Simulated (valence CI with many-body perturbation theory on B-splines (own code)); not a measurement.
Results of a calculation; reference values are marked as such.
Energy levels of Es XLIX

Method: configuration interaction combined with many-body perturbation theory (CI+MBPT): five valence electrons over a frozen Dirac-Fock core [Kr] 4d10, a basis of 7 s, 7 p, 7 d, 7 f, 4 g, 2 h functions for each j, with the one-electron correlation potential Σ1, the two-electron term Σ2, the three-electron term Σ3, Breit, model QED; selected CI, second order for the rest, scaled by the run's own slope (own B-spline code, finite nucleus).

No measured spectrum was set against this ion. As an estimate, large intervals hold to a few tenths of a per cent, small ones and those within an open d or f shell to about a per cent. Among the levels kept, up to 920 cm⁻¹ of a level comes from second order outside the variational space, and about a tenth of that is noise between levels of different J, which matters for small intervals. Only levels of the ground parity were solved; by the run's estimate the other parity begins above the list, which can be wrong where configurations are misplaced.

Levels 91 to 135 of 194, with energies above the lowest level, (4f5/2^5) J=5/2. "Leading %" is the weight of the configuration and term that name the level; weights of strongly mixed levels are sums over their largest components and can fall short. In the jj column 3d3/2^4 stands for four electrons in 3d with j = 3/2.

```csv
No.,Configuration,Term,J,E (cm⁻¹),Leading %,Second component,g,Leading jj
91,4f5,2L°,15/2,566370,41,36 % 4f5 4I°,1.048,4f5/2^2 4f7/2^3 (94 %)
92,4f5,2D°,3/2,566820,34,16 % 4f5 4S°,1.329,4f5/2^2 4f7/2^3 (84 %)
93,4f5,2F°,7/2,568380,40,21 % 4f5 2G°,1.052,4f5/2^2 4f7/2^3 (56 %)
94,4f5,2H°,9/2,568530,34,28 % 4f5 4F°,1.066,4f5/2^2 4f7/2^3 (78 %)
95,4f5,4F°,5/2,569540,28,17 % 4f5 2F°,1.083,4f5/2^2 4f7/2^3 (78 %)
96,4f5,4I°,13/2,576480,52,20 % 4f5 2I°,1.069,4f5/2^2 4f7/2^3 (92 %)
97,4f5,2F°,7/2,579630,37,25 % 4f5 4F°,1.083,4f5/2^2 4f7/2^3 (90 %)
98,4f5,4G°,5/2,583880,21,19 % 4f5 2D°,1.084,4f5/2^2 4f7/2^3 (82 %)
99,4f5,2G°,9/2,587470,34,22 % 4f5 2H°,1.046,4f5/2^2 4f7/2^3 (51 %)
100,4f5,2H°,11/2,590480,39,28 % 4f5 2I°,1.034,4f5/2^2 4f7/2^3 (89 %)
101,4f5,2L°,17/2,590910,89,5 % 4f5 4L°,1.048,4f5/2^2 4f7/2^3 (94 %)
102,4f5,2P°,3/2,591100,32,31 % 4f5 4F°,1.020,4f5/2^2 4f7/2^3 (87 %)
103,4f5,4I°,9/2,593930,31,19 % 4f5 4G°,0.985,4f5/2^2 4f7/2^3 (69 %)
104,4f5,4H°,13/2,595480,36,26 % 4f5 4K°,1.087,4f5/2^2 4f7/2^3 (92 %)
105,4f5,2I°,11/2,597650,44,17 % 4f5 4G°,1.024,4f5/2^2 4f7/2^3 (93 %)
106,4f5,2G°,7/2,598050,38,25 % 4f5 2F°,1.036,4f5/2^2 4f7/2^3 (66 %)
107,4f5,2F°,5/2,607620,37,31 % 4f5 2D°,1.067,4f5/2^2 4f7/2^3 (83 %)
108,4f5,2K°,15/2,609960,55,24 % 4f5 4K°,1.071,4f5/2^2 4f7/2^3 (90 %)
109,4f5,2H°,9/2,610760,33,24 % 4f5 4H°,1.011,4f5/2^2 4f7/2^3 (88 %)
110,4f5,2D°,3/2,617130,41,21 % 4f5 4F°,0.923,4f5/2^3 4f7/2^2 (51 %)
111,4f5,4G°,7/2,619120,37,33 % 4f5 4D°,1.150,4f5/2^2 4f7/2^3 (91 %)
112,4f5,2K°,13/2,625400,34,24 % 4f5 4H°,1.037,4f5/2^2 4f7/2^3 (92 %)
113,4f5,2I°,11/2,627670,42,20 % 4f5 4G°,1.043,4f5/2^2 4f7/2^3 (85 %)
114,4f5,2F°,7/2,628260,27,25 % 4f5 4H°,1.125,4f5/2^2 4f7/2^3 (82 %)
115,4f5,2M°,17/2,630620,52,41 % 4f5 4K°,1.041,4f5/2^2 4f7/2^3 (94 %)
116,4f5,2H°,9/2,636130,40,22 % 4f5 2G°,1.013,4f5/2^2 4f7/2^3 (78 %)
117,4f5,2P°,1/2,638400,60,25 % 4f5 4P°,1.052,4f5/2^2 4f7/2^3 (94 %)
118,4f5,2I°,13/2,641050,48,32 % 4f5 2K°,1.041,4f5/2^2 4f7/2^3 (90 %)
119,4f5,2F°,5/2,643990,52,17 % 4f5 4F°,0.940,4f5/2^2 4f7/2^3 (60 %)
120,4f5,2M°,19/2,649580,95,,1.042,4f5/2^2 4f7/2^3 (97 %)
121,4f5,2K°,15/2,649610,61,18 % 4f5 4K°,1.068,4f5/2^2 4f7/2^3 (80 %)
122,4f5,2F°,5/2,652170,48,13 % 4f5 4G°,1.022,4f5/2^2 4f7/2^3 (59 %)
123,4f5,4F°,9/2,659160,38,26 % 4f5 4H°,1.132,4f5/2^2 4f7/2^3 (92 %)
124,4f5,4H°,11/2,659790,39,36 % 4f5 2H°,1.077,4f5/2^2 4f7/2^3 (92 %)
125,4f5,4F°,3/2,660890,49,35 % 4f5 4D°,0.854,4f5/2^2 4f7/2^3 (96 %)
126,4f5,2L°,15/2,665240,24,23 % 4f5 4I°,1.094,4f5/2 4f7/2^4 (60 %)
127,4f5,2H°,9/2,670570,42,25 % 4f5 4F°,1.053,4f5/2^2 4f7/2^3 (75 %)
128,4f5,4I°,13/2,673910,34,22 % 4f5 2K°,1.074,4f5/2 4f7/2^4 (77 %)
129,4f5,4D°,1/2,674700,48,36 % 4f5 2P°,0.608,4f5/2^2 4f7/2^3 (69 %)
130,4f5,4D°,5/2,679780,34,20 % 4f5 4F°,1.172,4f5/2^2 4f7/2^3 (65 %)
131,4f5,4I°,11/2,680500,38,24 % 4f5 2H°,1.025,4f5/2^2 4f7/2^3 (84 %)
132,4f5,2F°,7/2,682190,42,23 % 4f5 2G°,1.057,4f5/2^2 4f7/2^3 (69 %)
133,4f5,2D°,3/2,688220,55,18 % 4f5 4P°,1.092,4f5/2^2 4f7/2^3 (64 %)
134,4f5,2I°,13/2,695880,43,40 % 4f5 2K°,1.022,4f5/2^2 4f7/2^3 (84 %)
135,4f5,4K°,17/2,696430,47,22 % 4f5 2L°,1.102,4f5/2 4f7/2^4 (98 %)
```

Where two levels of one J and parity lie close, their mixing, g and order are uncertain.

The calculation behind this took 5.1 min of wall time on one thread of Intel Xeon at 2.3 GHz. The host was shared with other jobs, which can slow a run.
